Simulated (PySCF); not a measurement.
Isomers of C7H7F3N2, mass 176.056 u with the commonest isotopes. Computed with PBE0/pcSseg-1 in PySCF (dipole) on a GFN2-xTB geometry, gas phase. One conformer each, none proved a minimum here; rigid rotors.

Task: Order these by dipole moment, smallest first.
A. `[CH2:1]=[CH:2][CH2:3][n:4]1[n:5][cH:6][cH:7][c:8]1[C:9]([F:10])([F:11])[F:12]` with C1–C2–C3–N4 -129°, C2–C3–N4–N5 -115°
B. `[F:1][C:2]([F:3])([F:4])[c:5]1[cH:6][cH:7][n:8][n:9]1[CH:10]1[CH2:11][CH2:12]1` with N8–N9–C10–C11 -52°
C. `[CH3:1][CH2:2][c:3]1[n:4][n:5][cH:6][cH:7][c:8]1[C:9]([F:10])([F:11])[F:12]` with C1–C2–C3–N4 -83°
D. `[CH2:1]=[CH:2][C:3]([CH:4]=[CH2:5])=[N:6]/[N:7]=[CH:8]/[C:9]([F:10])([F:11])[F:12]` with C1–C2–C3–C4 15°, C2–C3–C4–C5 -178°, C3–N6–N7–C8 107°

Result: A (0.67 D), B (1.03 D), C (1.80 D), D (3.99 D).

Task: Order these by rotational constant C, smallest first.
A. `[CH2:1]=[CH:2][C:3]([CH:4]=[CH2:5])=[N:6]/[N:7]=[CH:8]/[C:9]([F:10])([F:11])[F:12]` with C1–C2–C3–C4 15°, C2–C3–C4–C5 -178°, C3–N6–N7–C8 107°
B. `[CH2:1]=[CH:2][CH2:3][n:4]1[n:5][cH:6][cH:7][c:8]1[C:9]([F:10])([F:11])[F:12]` with C1–C2–C3–N4 -129°, C2–C3–N4–N5 -115°
C. `[CH3:1][CH2:2][c:3]1[n:4][n:5][cH:6][cH:7][c:8]1[C:9]([F:10])([F:11])[F:12]` with C1–C2–C3–N4 -83°

Result: A (350.7 MHz), C (605.8 MHz), B (633.0 MHz).

Task: Order these by out-of-plane moment Σ m c² = (Ia + Ib − Ic)/2, largest first.
A. `[CH2:1]=[CH:2][C:3]([CH:4]=[CH2:5])=[N:6]/[N:7]=[CH:8]/[C:9]([F:10])([F:11])[F:12]` with C1–C2–C3–C4 15°, C2–C3–C4–C5 -178°, C3–N6–N7–C8 107°
B. `[F:1][C:2]([F:3])([F:4])[c:5]1[cH:6][cH:7][n:8][n:9]1[CH:10]1[CH2:11][CH2:12]1` with N8–N9–C10–C11 -52°
C. `[CH3:1][CH2:2][c:3]1[n:4][n:5][cH:6][cH:7][c:8]1[C:9]([F:10])([F:11])[F:12]` with C1–C2–C3–N4 -83°

Result: C (64.85 u·Å²), B (63.28 u·Å²), A (47.91 u·Å²).

| SMILES | point group | Ia (u·Å²) | Ib (u·Å²) | Ic (u·Å²) | κ | μa (D) | μb (D) | μc (D) |
| --- | --- | --- | --- | --- | --- | --- | --- | --- |
| CCc1nnccc1C(F)(F)F | C1 | 399.54 | 564.37 | 834.21 | -0.12 | 1.32 | 1.09 | 0.56 |
| FC(F)(F)c1ccnn1C1CC1 | C1 | 352.33 | 618.78 | 844.54 | -0.48 | 1.03 | 0.01 | 0.07 |
| C=CC(C=C)=N/N=C/C(F)(F)F | C1 | 278.14 | 1258.74 | 1441.07 | -0.93 | 3.64 | 0.78 | 1.44 |
| C=CCn1nccc1C(F)(F)F | C1 | 437.55 | 486.95 | 798.34 | 0.55 | 0.09 | 0.66 | 0.02 |

Time and hardware: 4 timed runs behind this (PBE0/pcSseg-1 NMR shielding; inputs of 19 atoms) took 48 s to 2.7 min of wall time each, on one thread of Arm Neoverse V2 (where recorded). Some hosts were shared with other jobs, which can slow a run.
